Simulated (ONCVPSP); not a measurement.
## Wu-Cohen ONCV dataset for cadmium, fully relativistic all-electron reference.

ONCVPSP 4.0.1 input, shortened (lines: element, Z, core and valence counts, functional; n l f; lmax; l rc ep ncon nbas qcut; lloc lpopt rc5 dvloc0; l nproj debl; icmod fcfact rcfact), Wu-Cohen, fully relativistic:

```
  Cd 48.00    6    5  -118130      upf
    1    0    2.00
    2    0    2.00
    2    1    6.00
    3    0    2.00
    3    1    6.00
    3    2   10.00
    4    0    2.00
    4    1    6.00
    4    2   10.00
    5    0    1.75
    5    1    0.25
    2
    0    1.40    0.00    4    7    8.90
    1    1.45    0.00    4    9   12.00
    2    1.45    0.00    4    9   12.30
    4    5    0.90    0.00
    0    2    0.70
    1    3    2.70
    2    2    2.50
    3    6.00    1.10
```

Open shells are filled in proportion to 2j + 1.

All-electron outer shells of the reference configuration (Wu-Cohen, scalar-relativistic, ld1.x):

```csv
shell,level (eV),outermost node (bohr),outermost maximum (bohr)
3p,-601.77,0.14,0.32
3d,-394.24,–,0.27
4s,-106.40,0.43,0.79
4p,-67.46,0.43,0.84
4d,-12.25,0.42,0.98
5s,-6.06,1.06,2.32
5p,-1.38,1.20,3.21
```

(1) Estimate the cutoffs (Ha) at which the residual kinetic energy of the hardest occupied pseudo-wave falls to 1 and 0.1 mHa per electron.

(2) What does a ghost test show?

Results:

(1) 40 Ha and 49 Ha.

(2) No bound ghost flagged; GHOST(+) flagged for s at 184.9 eV.

Its largest configuration-test error is +0.1 meV (4s2 4p6 4d10 5s1 5p0). 2 of 4 tests not solved or not reliable.

The ONCVPSP run behind this took 8.1 s of wall time on one thread (processor not recorded).
